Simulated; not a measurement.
Gas-phase electronic energies from the program, PBE0-D4/def2-TZVP geometries. CBS: MP2 limit from def2 TZ/QZ plus the TZ coupled-cluster correction, frozen cores. DFT in def2-TZVPP. For Br, Ga, Se outer-core shells are correlated without core-valence functions, which leaves a few kJ/mol of doubt a bond. Scalar relativity is left out up to krypton. Each species was taken in one conformer, which may not be the lowest.

Reaction (redistribution): `[OH][Ga]([OH])[SeH]` + `FC[SiH2]Br` → `[SeH][SiH2]Br` + `[OH][Ga]([OH])[CH2]F`

`[OH][Ga]([OH])[SeH]`:

Cartesian coordinates in Å:
```
O -1.088 -1.147 0.150
Ga -0.055 0.301 0.043
O -0.851 1.850 0.384
Se 2.191 0.343 -0.493
H -0.643 -1.977 -0.034
H -1.782 1.747 0.598
H 2.228 -1.117 -0.649
```

`FC[SiH2]Br`:

```xyz
8

F    -0.488    1.447   -1.301
C    -0.663    0.744   -0.114
Si    0.634   -0.625   -0.009
Br    0.280   -1.688    1.910
H    -1.676    0.331   -0.097
H    -0.567    1.443    0.723
H     2.002   -0.061    0.008
H     0.478   -1.591   -1.120
```

`[SeH][SiH2]Br`:

Cartesian coordinates in Å:
```
Se -0.707 -1.670 0.191
Si 0.321 0.271 -0.352
Br 1.453 1.172 1.333
H -1.688 -0.987 1.044
H -0.659 1.288 -0.793
H 1.281 -0.074 -1.423
```

`[OH][Ga]([OH])[CH2]F`:

Cartesian coordinates in Å:
```
O 0.579 -1.923 -0.423
Ga 0.059 -0.219 -0.508
O -0.158 0.405 -2.159
C -0.268 0.931 1.067
F -0.015 0.212 2.230
H 0.694 -2.249 0.473
H 0.030 -0.249 -2.836
H 0.381 1.812 1.058
H -1.304 1.281 1.097
```

| level | ΔE (eV) |
| --- | --- |
| ωB97X-V | 0.46 |
| B2PLYP | 0.47 |

Problem. What does CCSD(T)/CBS give? (An estimate is asked.)

Solution. Computed: +0.43 eV. The listed levels differ from it by 0.03, 0.04 eV.

Largest T1 diagnostic among the species: 0.014.

In def2-TZVPP, CCSD(T) changes the Hartree–Fock value by −0.12 eV (the triples alone add −0.01 eV) and MP2 changes it by −0.14 eV. From PBE to PBE0 (25 % exact exchange), in def2-TZVPP and without D4, ΔE moves by +0.04 eV.

CCSD(T)/CBS has its own doubt, a few kJ/mol and more with outer-core shells, so smaller differences from it don't rank the levels.

Wall-clock times of runs on species here (6 to 9 atoms): PBE0-D4/def2-TZVPP single point (4 runs), 2.3 to 3.9 s each on 2 to 4 threads; wB97X-V/def2-TZVPP single point (4 runs), 6 to 11 s each on 2 to 4 threads; PBE0-D4/def2-TZVP vibrational analysis (3 runs), 39 s to 2.1 min each on 2 to 4 threads, plus one NVIDIA H100 GPU for one of the runs; CCSD(T)/def2-TZVPP single point (4 runs), 7 s to 2.6 min each on 2 to 4 threads, plus one NVIDIA H100 GPU for one of the runs. They ran on various AMD EPYC and Arm Neoverse processors. The hosts and some GPUs were shared with other jobs. The program was a development build.
